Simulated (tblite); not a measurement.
C₆H₁₁Ge (doublet state).
Atom-mapped SMILES: `[CH2:1]1[CH2:2][C@H:3]([CH:4]2[CH2:5][CH2:6]2)[GeH:7]1` (hydrogens: H8, H9 on C1; H10, H11 on C2; H12 on C3; H13 on C4; H14, H15 on C5; H16, H17 on C6; H18 on Ge7)

Computed with GFN2-xTB (tblite), gas phase: L-BFGS steps from a force-field or distance-geometry start until the largest atomic force falls under 0.01 eV/Å.

Step 20: E = -552.2388 eV
```
atom  x, y, z in Å  |  force x, y, z in eV/Å
C1     -2.6292   -0.0526   -0.6790    0.001  -0.001   0.071
C2     -1.4468   -0.1665    0.2706   -0.005   0.015   0.032
C3     -0.2199   -0.1301   -0.6279   -0.042   0.016  -0.048
C4      1.0916    0.1427    0.0087   -0.035  -0.017   0.040
C5      2.3453    0.3570   -0.8003   -0.095   0.057  -0.016
C6      2.1594   -0.9197   -0.0522    0.076   0.022  -0.026
Ge7    -1.4096    1.1515   -1.8067    0.033  -0.094   0.007
H8     -3.5298    0.3323   -0.2082   -0.016   0.024  -0.078
H9     -2.8561   -1.0040   -1.1603    0.040   0.073  -0.018
H10    -1.4718   -1.0639    0.9015   -0.012  -0.066  -0.100
H11    -1.4471    0.6974    0.9381    0.102   0.025   0.031
H12    -0.1729   -1.0352   -1.2371    0.004  -0.034   0.001
H13     1.0263    0.7048    0.9313   -0.037   0.091   0.030
H14     2.2591    0.3486   -1.8758   -0.014  -0.021  -0.031
H15     3.0722    1.0604   -0.4195   -0.055   0.012  -0.067
H16     2.7728   -1.0872    0.8181    0.005  -0.073   0.061
H17     1.9362   -1.8087   -0.6225    0.039  -0.040   0.045
H18    -1.4884    2.4798   -0.9200    0.010   0.011   0.068
```

Step 21: E = -552.2420 eV
```
atom  x, y, z in Å  |  force x, y, z in eV/Å
C1     -2.6282   -0.0512   -0.6785   -0.071   0.036   0.000
C2     -1.4463   -0.1676    0.2695   -0.047  -0.001   0.025
C3     -0.2197   -0.1349   -0.6285   -0.017   0.028  -0.024
C4      1.0911    0.1378    0.0086    0.007   0.019   0.042
C5      2.3433    0.3561   -0.8024   -0.079   0.087  -0.027
C6      2.1669   -0.9176   -0.0512    0.006  -0.008   0.015
Ge7    -1.4062    1.1532   -1.8039    0.022  -0.082   0.013
H8     -3.5299    0.3415   -0.2146    0.017   0.012  -0.058
H9     -2.8642   -0.9986   -1.1638    0.069   0.067   0.001
H10    -1.4776   -1.0644    0.8977    0.004  -0.120  -0.065
H11    -1.4480    0.6935    0.9398    0.121   0.045   0.026
H12    -0.1715   -1.0395   -1.2382   -0.010  -0.033   0.000
H13     1.0264    0.7038    0.9290   -0.044   0.085   0.034
H14     2.2545    0.3448   -1.8766   -0.019  -0.030  -0.072
H15     3.0692    1.0637   -0.4288   -0.056   0.023  -0.046
H16     2.7770   -1.0803    0.8210    0.038  -0.060   0.087
H17     1.9465   -1.8116   -0.6124    0.031  -0.066  -0.001
H18    -1.4923    2.4776   -0.9079    0.025  -0.001   0.052
```

Question: Estimate the geometry and energy of step 22. (The exact step hangs on the optimiser's Hessian estimate; all steps are aligned on step 21, rigid shifts and turns removed.)

Answer: E = -552.2456 eV, largest force 0.152 eV/Å
```
atom  x, y, z in Å  |  force x, y, z in eV/Å
C1     -2.6273   -0.0489   -0.6781   -0.111   0.074  -0.070
C2     -1.4465   -0.1690    0.2691   -0.069  -0.020   0.010
C3     -0.2200   -0.1399   -0.6298    0.016   0.020   0.023
C4      1.0903    0.1331    0.0091    0.041   0.047   0.034
C5      2.3392    0.3565   -0.8055   -0.043   0.074  -0.032
C6      2.1750   -0.9152   -0.0498   -0.069  -0.030   0.061
Ge7    -1.4016    1.1535   -1.8000    0.008  -0.039   0.013
H8     -3.5296    0.3524   -0.2230    0.026   0.009  -0.022
H9     -2.8712   -0.9916   -1.1677    0.089   0.042   0.016
H10    -1.4836   -1.0675    0.8923    0.018  -0.147  -0.032
H11    -1.4462    0.6900    0.9424    0.127   0.038   0.014
H12    -0.1703   -1.0451   -1.2393   -0.023  -0.018   0.010
H13     1.0254    0.7043    0.9271   -0.047   0.063   0.020
H14     2.2489    0.3403   -1.8791   -0.028  -0.039  -0.089
H15     3.0648    1.0680   -0.4399   -0.056   0.039  -0.024
H16     2.7815   -1.0738    0.8260    0.054  -0.031   0.076
H17     1.9583   -1.8158   -0.6014    0.025  -0.060  -0.033
H18    -1.4960    2.4752   -0.8939    0.044  -0.024   0.028
```

The energy changes by -0.0036 eV. The first-order estimate −F·Δx gives -0.0049 eV and the mean of the old and new forces, exact on a quadratic surface, -0.0036 eV. The step makes an angle of 69° with the force vector and moves no atom by more than 0.017 Å.

The cost below is that of the whole relaxation. Time: 0.72 s of wall time. Hardware: one thread of an Arm Neoverse V1, shared host with 32 logical CPUs at a one-minute load of 13.
